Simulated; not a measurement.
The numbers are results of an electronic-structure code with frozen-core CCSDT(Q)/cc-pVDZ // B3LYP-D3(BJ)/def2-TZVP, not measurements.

Input:
```yaml
crystal:
  periodic: [false, false, false]
  atoms:
    - { symbol: N, position_ang: [1.15012, -0.209107, -0.033502] }
    - { symbol: Si, position_ang: [-0.621217, 0.112943, 0.018332] }
    - { symbol: H, position_ang: [2.159939, -0.392707, -0.063741] }
    - { symbol: H, position_ang: [-1.124898, -0.950516, -0.875154] }
    - { symbol: H, position_ang: [-0.894123, -0.053751, 1.460765] }
    - { symbol: H, position_ang: [-0.669823, 1.493137, -0.506702] }
basis:
  gaussian: { orbitals: cc-pVDZ }
correlation:
  method: ccsdt_q
total_charge: 1
magnetization:
  spin_polarized: true
  initial_magnetization: 2
```

Output:

```
WARN dft: RAYON_NUM_THREADS=2 ignored (pool sized by the plan → 2); use --threads N
Functional definition: HF
978 factors; integrals over basis functions are off by at most 1.8e-7 eV
mean field evaluation 1: about -9390.3375 eV, gradient 3.0e1 eV
mean field evaluation 2: about -9390.3394 eV, gradient 3.0e1 eV
mean field evaluation 4: about -9397.5299 eV, gradient 5.9e0 eV
mean field evaluation 8: about -9398.1469 eV, gradient 2.9e-1 eV
mean field evaluation 16: about -9398.0735 eV, gradient 1.7e0 eV
mean field evaluation 32: about -9378.0927 eV, gradient 2.9e1 eV
mean field evaluation 64: about -9392.4590 eV, gradient 9.1e-1 eV
mean field evaluation 96: about -9392.8956 eV, gradient 3.9e-2 eV
mean field -9398.14891667 eV, -345.3756023933 hartree, gradient 2.7e-6 eV, S^2 2.025065; 2 other end points of the search recorded, 0 dependent functions left out
6 core orbitals not correlated
reference -9398.14891667 eV, -345.3756023933 hartree; 7, 5 occupied and 39, 41 virtual orbitals, 978 factors
second order -5.34248594 eV of doubles, -0.00000000 eV of singles
cycle   1  -6.17839239 eV  change   -8.4e-1 eV  update   7.3e-2
cycle   2  -6.58409261 eV  change   -4.1e-1 eV  update   3.1e-2
cycle   3  -6.66969282 eV  change   -8.6e-2 eV  update   2.1e-2
cycle   4  -6.68485184 eV  change   -1.5e-2 eV  update   1.2e-2
cycle   5  -6.69126156 eV  change   -6.4e-3 eV  update   6.6e-3
cycle   6  -6.69395910 eV  change   -2.7e-3 eV  update   3.0e-3
cycle   7  -6.69332410 eV  change    6.3e-4 eV  update   1.0e-3
cycle   8  -6.69412587 eV  change   -8.0e-4 eV  update   4.9e-4
cycle   9  -6.69401596 eV  change    1.1e-4 eV  update   2.0e-4
cycle  10  -6.69384941 eV  change    1.7e-4 eV  update   7.9e-5
cycle  11  -6.69386825 eV  change   -1.9e-5 eV  update   3.7e-5
cycle  12  -6.69390040 eV  change   -3.2e-5 eV  update   1.9e-5
cycle  13  -6.69391889 eV  change   -1.8e-5 eV  update   8.5e-6
cycle  14  -6.69392379 eV  change   -4.9e-6 eV  update   3.7e-6
cycle  15  -6.69392031 eV  change    3.5e-6 eV  update   1.6e-6
cycle  16  -6.69391910 eV  change    1.2e-6 eV  update   7.2e-7
perturbative correction -0.00639176 eV, -0.0002348930 hartree
Total energy: -9404.84922753 eV, -345.6218342760 hartree
```
